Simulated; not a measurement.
**One arrangement of a pair**

The pair of F⁻ (SMILES [F-], atom 1) and C$_{3}$H$_{6}$ (SMILES C1CC1, atoms 2–10), both closed shells, in one local arrangement (a lower one may exist), relaxed at PBE0-D4/def2-TZVPD:

```json
{"atom": "F1", "x (Å)": "-0.2101", "y (Å)": "0.2556", "z (Å)": "-2.5407"}
{"atom": "C2", "x (Å)": "0.8306", "y (Å)": "0.2824", "z (Å)": "0.2652"}
{"atom": "C3", "x (Å)": "-0.6439", "y (Å)": "0.5085", "z (Å)": "0.4062"}
{"atom": "C4", "x (Å)": "-0.1130", "y (Å)": "-0.8809", "z (Å)": "0.2245"}
{"atom": "H5", "x (Å)": "1.2331", "y (Å)": "0.5627", "z (Å)": "-0.7021"}
{"atom": "H6", "x (Å)": "1.4618", "y (Å)": "0.4089", "z (Å)": "1.1409"}
{"atom": "H7", "x (Å)": "-1.1163", "y (Å)": "0.9222", "z (Å)": "-0.4782"}
{"atom": "H8", "x (Å)": "-1.0352", "y (Å)": "0.7921", "z (Å)": "1.3796"}
{"atom": "H9", "x (Å)": "-0.1360", "y (Å)": "-1.5609", "z (Å)": "1.0719"}
{"atom": "H10", "x (Å)": "-0.2712", "y (Å)": "-1.2906", "z (Å)": "-0.7672"}
```

Computed with an electronic-structure code (basis: def2-TZVPPD, with def2-QZVPPD for the basis limit); correlated methods freeze the cores. B3LYP uses VWN-RPA correlation. Extrapolation: Hartree–Fock as exp(−7.88 √X), correlation as X^−2.97. Interaction energies count from these two fragments, frozen as in the pair, with the counterpoise correction; negative means bound.

Problem. What is the interaction energy by CCSD(T) at an estimated basis limit (MP2 extrapolated from triple and quadruple zeta, plus CCSD(T) − MP2 in triple zeta)? (An estimate is asked for; the value comes from the calculation.)

Solution. The calculation gives: -49.1 kJ/mol. Hartree–Fock alone gives -36.1 kJ/mol at the basis limit. It counts from the two fragments frozen as in the pair.

The same quantity by other methods in triple zeta, and each one's difference from that estimate:
```csv
method,E_int (kJ/mol),difference
PBE-D4,-49.8,-0.7
revPBE-D4,-47.5,1.6
BLYP-D4,-46.6,2.5
r2SCAN-D4,-52.8,-3.7
B97M-V,-51.7,-2.6
PBE0-D4,-49.5,-0.4
B3LYP-D4,-47.9,1.2
HSE06-D4,-49.4,-0.3
wB97X-V,-47.9,1.2
wB97M-V,-49.4,-0.3
B2PLYP,-43.2,5.9
HF,-35.9,13.2
MP2,-44.6,4.5
CCSD,-44.6,4.5
CCSD(T),-46.5,2.6
```
Differences are method less estimate.

Energy to bend the free fragments (PBE0-D4 minima) into their shapes in the pair, CCSD(T)/def2-TZVPPD: C$_{3}$H$_{6}$ 4.8 kJ/mol. This must be added to the interaction energy to get the binding energy from relaxed fragments.

Basis-set superposition shift (counterpoise-corrected less uncorrected): CCSD(T) 2.9; MP2 2.8; HF 0.2; PBE0-D4 0.3; wB97M-V 0.2 kJ/mol.

T1 diagnostic: at most 0.023.

For scale, one of the runs: CCSD(T)/def2-TZVPPD, 253 basis functions, launched by `dft run in.yaml --threads 4 --pin off --events-out ev --progress --plain --max-ram 9574MiB`. Hardware: 4 CPU threads of an Intel Xeon Platinum 8488C, shared host. Wall time 67 s; peak host memory 5.9 GiB.
